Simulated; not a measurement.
Reactions of `C[SiH2]B(O)Cl`.

Gas-phase electronic energies from the program, PBE0-D4/def2-TZVP geometries. CCSD(T)/CBS adds triple-zeta CCSD(T) − MP2 to the extrapolated MP2 energy (def2 sets, frozen cores). This one scheme is used for every species. Elements past krypton have def2 core potentials. For Ge, Te outer-core shells are correlated without core-valence functions, which leaves a few kJ/mol of doubt a bond. Scalar relativity is left out up to krypton. One conformer a species, not always the lowest.

| reaction | CCSD(T)/CBS(def2) (kcal/mol) |
| --- | --- |
| `C[SiH2]B(O)Cl` + `[NH2][ZnH]` → `C[SiH2][NH][ZnH]` + `OBCl` | -22.3 |
| `C[SiH2]B(O)Cl` + `BO` → `BO[SiH2]C` + `OBCl` | -27.5 |
| `C[SiH2]B(O)Cl` + `[SiH3][TeH]` → `C[SiH2][Te][SiH3]` + `OBCl` | -23.1 |
| `C[SiH2]B(O)Cl` + `[OH][GeH2][SH]` → `C[S][GeH2][OH]` + `OB([SiH3])Cl` | 12.5 |
| `C[SiH2]B(O)Cl` + `FC(F)(F)S` → `CSC(F)(F)F` + `OB([SiH3])Cl` | 7.6 |
| `C[SiH2]B(O)Cl` + CH₃OH → `COB(O)Cl` + `C[SiH3]` | ? |
| `C[SiH2]B(O)Cl` + `BS` → `BSB(O)Cl` + `C[SiH3]` | ? |
| `C[SiH2]B(O)Cl` + `NB(O)F` → `C[SiH2]OB(N)F` + `OBCl` | -31.4 |
| `C[SiH2]B(O)Cl` + H₂ → `OBCl` + `C[SiH3]` | ? |

(1) Fill in the missing values. (An estimate is asked.)

Largest T1 diagnostic: 0.016, for `[NH2][ZnH]`.

## Answers

(1) Computed: `C[SiH2]B(O)Cl` + CH₃OH → `COB(O)Cl` + `C[SiH3]`: -35.6 kcal/mol; `C[SiH2]B(O)Cl` + `BS` → `BSB(O)Cl` + `C[SiH3]`: -14.3 kcal/mol; `C[SiH2]B(O)Cl` + H₂ → `OBCl` + `C[SiH3]`: -10.6 kcal/mol.

Wall-clock times of runs on species here (2 to 13 atoms): PBE0-D4/def2-TZVP relaxation (21 runs), 0.15 s to 5.6 min each on 2 to 4 threads, plus one NVIDIA H100 GPU for 2 of the runs; PBE0-D4/def2-TZVP vibrational analysis (17 runs), 0.15 s to 2.9 min each on 2 to 4 threads. They ran on various AMD EPYC, Arm Neoverse and Intel Xeon processors (where recorded). Some hosts and some GPUs were shared, and the program was a development build.
